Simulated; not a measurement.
Spin states of Mo(O)F3 ([O]=[Mo]([F])([F])[F]). Each multiplicity (2, 4) was relaxed separately from this start (or a copy with other small noise):

```xyz
5

Mo     0.0851    -0.0514    -0.0820
O      1.1561    -0.0118    -1.3020
F      1.1464    -0.2846     1.2766
F     -1.3780    -0.4673    -0.9433
F     -1.0097     0.8150     1.0507
```

Charge 0. Energies are electronic, without zero-point terms. Only these multiplicities were tried. The multiplicity alone is fixed; the spatial state is the one that the search reached.

### Question
Give the order of the spin states from r2SCAN/def2-TZVP with def2 ECPs (unrestricted).

### Answer
Doublet < quartet. The doublet lies lowest; the quartet follows 74.9 kcal/mol above it.

| state | ΔE (kcal/mol) | <S²> | point group | bonding | Hessian |
|---|---|---|---|---|---|
| doublet | 0.0 | 0.76 | Cs | same bonds, four-coordinate with largest angles of 122° and 111° | minimum |
| quartet | 74.9 | 3.76 | Cs | same bonds, four-coordinate with largest angles of 117° and 116° | minimum |

- doublet: distances Mo1–O2 1.664 Å, Mo1–F3 1.858 Å, Mo1–F4 1.858 Å, Mo1–F5 1.852 Å; angles at Mo1 92, 108, 109, 111, 111, 122°.
- quartet: distances Mo1–O2 1.909 Å, Mo1–F3 1.847 Å, Mo1–F4 1.868 Å, Mo1–F5 1.847 Å; angles at Mo1 75, 112, 116, 116, 116, 117°.

Spin–orbit coupling is left out, which matters for heavy atoms.
